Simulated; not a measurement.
Consider the ligand exchange at the Si–C bond: `OC([SiH3])[TeH]` + `[OH][GeH]` → `[SiH3][O][GeH]` + `OC[TeH]`.

Program: an electronic-structure code. Geometries: PBE0-D4/def2-TZVP. ΔE: electronic, gas phase. CCSD(T)/CBS is the MP2 limit (def2-TZVPP, def2-QZVPP) plus CCSD(T) − MP2 in def2-TZVPP, frozen cores. Functionals use def2-TZVPP. B3LYP here is the variant with VWN-RPA as its local correlation; programs differ in this. def2 core potentials past Kr. For Ge, Te outer-core shells are correlated without core-valence functions, which leaves a few kJ/mol of doubt a bond. Scalar relativity is left out up to krypton. Each species was taken in one conformer, which may not be the lowest.

**Question.** Is it downhill or uphill in electronic energy at CCSD(T)/CBS, and by how much? (An estimate is asked.)

**Answer.** The program gave: Downhill: ΔE = -100.7 kJ/mol.

**Question.** What do these levels give: B3LYP-D4, ωB97M-V, B2PLYP, r2SCAN, HF/def2-TZVPP, MP2/def2-TZVPP, SCS-MP2/def2-TZVPP, CCSD/def2-TZVPP, CCSD(T)/def2-TZVPP, MP2/def2-QZVPP, HF/CBS(def2), CCSD/CBS(def2)? (Best estimate.)

**Answer.** The calculation gave: B3LYP-D4 -105.2, ωB97M-V -101.4, B2PLYP -108.7, r2SCAN -101.2, HF/def2-TZVPP -133.9, MP2/def2-TZVPP -102.8, SCS-MP2/def2-TZVPP -108.8, CCSD/def2-TZVPP -107.8, CCSD(T)/def2-TZVPP -103.0, MP2/def2-QZVPP -102.0, HF/CBS(def2) -135.7, CCSD/CBS(def2) -105.5 kJ/mol.

Largest T1 diagnostic among the species: 0.016.

In def2-TZVPP, CCSD(T) changes the Hartree–Fock value by +31.0 kJ/mol (the triples alone add +4.8 kJ/mol) and MP2 changes it by +31.2 kJ/mol. The D4 term adds +5.3 kJ/mol with B3LYP and +2.9 kJ/mol with PBE0; it sums over pairs of atoms, weighted by their polarisabilities, and B3LYP, whose exchange is more repulsive, gets the larger term.

Wall-clock times of runs on species here (4 to 10 atoms): CCSD(T)/def2-QZVPP single point, 2 s on one NVIDIA H100 GPU, with 2 threads; B97M-V/def2-TZVPP single point (3 runs), 2.8 to 8.5 s each on 2 threads; MP2/def2-QZVPP single point (3 runs), 13 to 20 s each on 2 to 4 threads; PBE0-D4/def2-TZVP vibrational analysis (3 runs), 14 to 73 s each on 2 threads. They ran on AMD EPYC 7R13 or Arm Neoverse V1 (where recorded). Some hosts and some GPUs were shared, so the times are rough. The program was a development build.
